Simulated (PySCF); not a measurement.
# Identify the compound

An unknown has the formula C₅H₁₃NSi₂. Its calculated NMR data are:

¹H NMR (400 MHz, computed): δ 6.16 (m, 1H), 6.14 (m, 1H), 4.03 (m, 1H), 3.95 (m, 1H), 3.69 (m, 1H), 3.50 (d, 3H), 1.80 (m, 1H), 1.26 (d, 3H), 1.11 (m, 1H).

¹³C{¹H} NMR (computed): δ 144.6 (CH), 86.8 (CH2), 61.3 (CH), 27.1 (CH3), 17.7 (CH2).

PySCF 2.14.0 with density-fitted response routines calculation with geometry: GFN2-xTB and σ from GIAO-PBE0/pcSseg-1; one averaged value for each set of equivalent atoms, non-relativistic, a single conformation, no solvent model.

Referencing at the same level of theory: TMS for ¹H (31.72 ppm) and ¹³C (186.93 ppm).

Which candidate is it?
A. C=CN1[C@@H](C)C[Si@@H]1[SiH3]
B. [SiH3][SiH2]C1=CCCNC1
C. NCC1=C(C[SiH3])C[SiH2]1
D. C=C1[SiH2][SiH2]N1C(C)C
E. CN[C@H]1[SiH2]C=CC[SiH2]1
F. C=C[C@@H]1C[C@@H]1N([SiH3])[SiH3]

## Answers

A. 

1. Rings plus π bonds: 2 (1 ring in the answer).
2. 5 carbon signals for 5 carbons: no two carbons are equivalent.
3. Carbon types of the structure: 2 × CH, 2 × CH2, 1 × CH3, leaving 4 H on heteroatoms.
4. δC 144.6: alkene carbon bearing nitrogen; an sp2 carbon further deshielded by the attached heteroatom.
5. δC 86.8: β carbon of an enol-ether or enamine type C=C; the O or N lone pair pushes π density onto this β carbon and shields it.
6. δC 61.3: sp3 CH bonded to N; the inductive effect lowers its shielding.
7. δH 4.03: hydrogen on an sp3 CH bonded to N; its carbon carries N, hence the downfield position.
8. δH 3.95, 3.69: hydrogen on a β carbon of an enol-ether or enamine type C=C; lone-pair donation from O or N shields it, upfield of ordinary alkene protons.

The others: [SiH3][SiH2]C1=CCCNC1 would give 6 signals for carbon-bound and other non-exchanging H, not 9; C=C[C@@H]1C[C@@H]1N([SiH3])[SiH3] would give 8 signals for carbon-bound and other non-exchanging H, not 9; C=C1[SiH2][SiH2]N1C(C)C would give 4 carbon signals, not 5; NCC1=C(C[SiH3])C[SiH2]1 would give 5 signals for carbon-bound and other non-exchanging H, not 9; CN[C@H]1[SiH2]C=CC[SiH2]1 would give 10 signals for carbon-bound and other non-exchanging H, not 9.

Shifts are as computed. Against solution values, carbons near 30 ppm lie about +3 ppm off and those near 130 ppm about +5 ppm. Of 1211 compounds with measured shifts, 218 miss one by over three times the rms of a fit or turn the order of signals round; such compounds aren't used in these exercises. No couplings were computed; multiplicities are counted from neighbouring protons, with m where these are inequivalent, close in shift, in a saturated or five-membered ring or joined by F or P, and br s for small geminal =CH2 splittings.

Cost: 6 timed runs behind this (PBE0/pcSseg-1 NMR shielding; inputs of 21 atoms) took 42 s to 2.9 min of wall time each (median 82 s), on one thread of various Arm Neoverse and Intel Xeon processors. The hosts were shared with other jobs.
